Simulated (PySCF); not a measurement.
# A series of derivatives of silane

Parent skeleton `[SiH4:1]`; one hydrogen on atom 1 is replaced by X. Hydrogens on one atom are averaged.

[PySCF 2.14: GFN2-xTB structure; σ from GIAO-PBE0/pcSseg-1; relativity neglected; one averaged value for each set of equivalent atoms; single conformer; gas phase]

Referencing at the same level of theory: ²⁹Si (σ = 349.16 ppm) and ¹H (σ = 31.72 ppm) vs TMS.

Parent (X = H): Si1 -111.7, H(Si1) 3.43 ppm. Effects are Δδ = δ(X) − δ(H), positive for deshielding.

(1) Give Δδ (ppm) for X = ethynyl, OSiH3, CH=NMe, CHF2, N=CH2, 2-furyl, 2-pyridyl, CH2SiH3, vinyl.

(2) Which position responds most, and to which substituents?

Results:

(1) 
```
        X          SMILES    Si1  H(Si1)
  ethynyl       C#C[SiH3]  +13.3   +0.79
    OSiH3   [SiH3]O[SiH3]  +68.3   +1.70
   CH=NMe    C/N=C/[SiH3]  +35.7   +0.71
     CHF2     FC(F)[SiH3]  +38.1   +0.50
    N=CH2       C=N[SiH3]  +53.7   +1.58
  2-furyl   [SiH3]c1ccco1  +24.8   +1.04
2-pyridyl  [SiH3]c1ccccn1  +37.2   +1.09
  CH2SiH3   [SiH3]C[SiH3]  +39.6   +0.56
    vinyl       C=C[SiH3]  +39.7   +0.75
```

(2) Si1: from +13.3 ppm with ethynyl to +68.3 ppm with OSiH3.

Time and hardware: 10 timed runs behind this (PBE0/pcSseg-1 NMR shielding; inputs of 5 to 14 atoms) took 1.7 to 24 s of wall time each (median 5.9 s), on one thread of Arm Neoverse V1 (where recorded). Some hosts were shared with other jobs.
